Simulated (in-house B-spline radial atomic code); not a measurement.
**BLYP excitations of the rutherfordium ion Rf⁴⁺**

Method: BLYP. Computed with an all-electron radial atomic-structure program (B-spline basis): linear response of the closed shell [Rn] 5f14 with the functional's adiabatic kernel; scalar-relativistic (spin-free one-electron X2C), finite nucleus, no spin-orbit coupling, no double excitations, S, P, D and F terms only; shells from n = 4 respond. Only terms of natural parity with L up to 3 were computed.

Spin-orbit coupling is strong here, so these LS terms don't match observed levels.

Command:
```bash
python run_td.py task.json out
```
Settings (radii: box in bohr, nucleus in fm):
```
Z                        104
electrons                100
configuration            [Rn] 5f14
hamiltonian              x2c
method                   b88,lyp
box_radius               19.1
rms_radius               5.95324
intervals                70
```

Time taken, with all properties: 12 s on 1 thread of Arm Neoverse N1, with other jobs on the host.

The lowest states, in the order of their Tamm-Dancoff energies; the method's threshold (minus the highest occupied level) is 55.69 eV. Labels give the largest channel, * marks a mixed state, and oscillator strengths are full-response dipole values. Semilocal kernels can invert the small singlet-triplet splittings of Rydberg terms. Energies in eV:

| state | full response | Tamm-Dancoff | oscillator strength |
| --- | --- | --- | --- |
| 5f → 6d 3P | 19.047 | 19.090 | - |
| 5f → 7s 3F | 19.208 | 19.217 | - |
| 5f → 6d 3F | 19.403 | 19.418 | - |
| 5f → 7s 1F | 19.430 | 19.433 | - |
| 5f → 6d 1F | 19.996 | 20.011 | - |
| 5f → 6d 1P | 21.424 | 21.746 | 0.34 |
| 5f → 7p 3D | 28.872 | 28.877 | - |
| 5f → 7p 1D | 29.206 | 29.222 | - |
| 6p → 6d 3P* | 34.45 | 34.51 | - |
| 6p → 6d 3F | 34.92 | 34.96 | - |
| 6p → 7s 3P* | 35.42 | 35.43 | - |
| 6p → 7s 1P | ? | ? | ? |
| 6p → 6d 1F | 36.50 | 36.54 | - |
| 5f → 8s 3F | ? | ? | - |
| 5f → 8s 1F | 38.09 | 38.09 | - |
| 5f → 7d 1P* | 38.66 | 38.73 | 0.745 |

Question: Where does 6p → 7s 1P lie?

Answer: At 35.79 eV in full response, 35.82 eV in Tamm-Dancoff, oscillator strength 0.285.

Question: Where does 5f → 8s 3F lie?

Answer: At 38.04 eV in full response, 38.04 eV in Tamm-Dancoff.

Question: How large is the singlet-triplet splitting of 5f → 7s (F terms) in Tamm-Dancoff?

Answer: 0.216 eV, from the unrounded values.

Question: What polarisabilities and dispersion coefficient does the method give?

Answer: Dipole 4.523 bohr³, quadrupole 7.488 bohr⁵, C6 28.91 hartree·bohr⁶ for two such species.
